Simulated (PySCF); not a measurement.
Shieldings and the share of exact exchange

Molecule: `C[O+](C)[GaH2-][Cl]`, C₂H₈ClGaO.

Atom-mapped SMILES (the numbers label the heavy atoms): `[CH3:1][O+:2]([CH3:3])[GaH2-:4][Cl:5]`. Hydrogens are named by the atom that carries them.

GIAO shieldings (ppm, equivalent atoms averaged) in PySCF 2.14.0 with density-fitted response routines on the PBE0-D3(BJ)/def2-SVP geometry, basis pcSseg-1, gas phase, non-relativistic:

```csv
functional,exact exchange (%),σ(C1/C3),σ(O2),σ(Ga4),σ(Cl5)
BLYP,0,111.1,305.2,1343.9,943.8
BP86,0,115.5,310.7,1339.7,950.5
PBE,0,116.2,310.6,1347.1,953.3
B3LYP,20,116.4,318.4,1404.1,976.6
PBE0,25,122.3,325.9,1424.9,991.8
mPW1PW91,25,121.5,324.8,1422.2,991.0
HF,100,134.4,356.9,1638.8,1063.4
```

(1) Fit each shielding as a line in the percentage of exact exchange.

(2) What does the line predict for BHandHLYP (50 %), and what does the run give?

Results:

(1) σ(C1/C3) = 114.7 + 0.20 x (rms 2.1 ppm); σ(O2) = 310.1 + 0.48 x (rms 2.7 ppm); σ(Ga4) = 1345.5 + 2.95 x (rms 3.4 ppm); σ(Cl5) = 953.8 + 1.14 x (rms 6.5 ppm). The functionals also differ in their semilocal parts, which the line can't hold; Hartree–Fock has no correlation at all.

(2) σ(C1/C3): 124.7 predicted, 123.3 computed; σ(O2): 334.1 predicted, 334.9 computed; σ(Ga4): 1493.0 predicted, 1494.2 computed; σ(Cl5): 1010.8 predicted, 1014.9 computed ppm.

Time and hardware: 8 timed runs behind this (inputs of 13 atoms) took 14 to 38 s of wall time each (median 20 s), on one thread of Arm Neoverse V2 or Intel Xeon Platinum 8259CL. Of these: mPW1PW91/pcSseg-1 NMR shielding, 14 s; BHandHLYP/pcSseg-1 NMR shielding, 15 s; BLYP/pcSseg-1 NMR shielding, 33 s; PBE/pcSseg-1 NMR shielding, 38 s. Each time covers all that its run computed. The hosts were shared, so the times are rough.
